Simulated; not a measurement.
Reactions of CH$_{3}$BClFO (`COB(F)Cl`).

Gas-phase electronic energies from the program, PBE0-D4/def2-TZVP geometries. CCSD(T)/CBS adds triple-zeta CCSD(T) − MP2 to the extrapolated MP2 energy (def2 sets, frozen cores). This one scheme is used for every species. Functionals use def2-TZVPP. For Br, Se outer-core shells are correlated without core-valence functions, which leaves a few kJ/mol of doubt a bond. Scalar relativity is left out up to krypton. One conformer a species, not always the lowest.

```tsv
reaction	PBE0-D4 (kJ/mol)	ωB97M-V (kJ/mol)	CCSD(T)/CBS(def2) (kJ/mol)
`COB(F)Cl` + H₂Se → `FB(Cl)[SeH]` + CH₃OH	77	85	79
`COB(F)Cl` + NH₃ → `COB(N)F` + HCl	-17	-19	-19
`COB(F)Cl` + CH₃SH → `CSB(F)Cl` + CH₃OH	60	68	65
`COB(F)Cl` + HBr → `FB(Cl)Br` + CH₃OH	70	75	72
`COB(F)Cl` + H₂S → `COB(F)S` + HCl	21	24	22
```

Largest T1 diagnostic: 0.012, for `COB(F)S`.

Wall-clock times of runs on species here: PBE0-D4/def2-TZVP vibrational analysis (11 runs), 1.5 s to 3.5 min each. They ran on 2 to 4 threads of AMD EPYC 7R13 or Intel Xeon 6975P-C (where recorded). Some shared hosts; development build.
